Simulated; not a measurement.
All-electron atom: Eu+ in [Xe] 4f7 6s1. All-electron calculation, scalar-relativistic Kohn-Sham, LDA (Slater exchange, Perdew-Wang correlation), spin-polarised, spherical densities, finite nucleus; open shells are filled with parallel spins first (spin-orbit coupling, left out, can overturn this in heavy ions); Fermi nuclear charge, rms radius 5.1115 fm. Program: a radial shooting solver on a logarithmic mesh with Libxc functionals.

Unscreened Slater integrals over Kohn-Sham orbitals (eV). They are taken over the spin-up orbitals. Empty in this configuration: 5d.

F0(6s,6s): 6.5100
F0(6s,4f): 8.4229
G3(6s,4f): 0.35546
F0(6s,5p): 8.0564
G1(6s,5p): 0.64949
F0(6s,5s): 8.1910
G0(6s,5s): 0.34383
F0(6s,5d): 7.2920
G2(6s,5d): 2.5248
F0(4f,4f): 27.186
F2(4f,4f): 12.505
F4(4f,4f): 7.7680
F6(4f,4f): 5.5671
F0(4f,5p): 17.953
F2(4f,5p): 6.3891
G2(4f,5p): 3.6374
G4(4f,5p): 2.7347
F0(4f,5s): 20.273
G3(4f,5s): 4.1454
F0(4f,5d): 11.699
F2(4f,5d): 2.7805
F4(4f,5d): 1.3600
G1(4f,5d): 1.5570
G3(4f,5d): 1.1457
G5(4f,5d): 0.84546
F0(5p,5p): 15.167
F2(5p,5p): 8.1233
F0(5p,5s): 16.312
G1(5p,5s): 10.832
F0(5p,5d): 10.898
F2(5p,5d): 4.8075
G1(5p,5d): 5.3708
G3(5p,5d): 3.2675
F0(5s,5s): 17.829
F0(5s,5d): 11.266
G2(5s,5d): 3.1669
F0(5d,5d): 8.9588
F2(5d,5d): 4.4887
F4(5d,5d): 2.8983

Derived for the open shells (J is the average intra-shell exchange parameter used in DFT+U). 4f: F4/F2 = 0.621, F6/F2 = 0.445, J = (286 F2 + 195 F4 + 250 F6)/6435 = 1.007 eV.

Run time: the run behind this took 0.28 s of wall time on one thread of Arm Neoverse V2. The host was shared with other jobs.
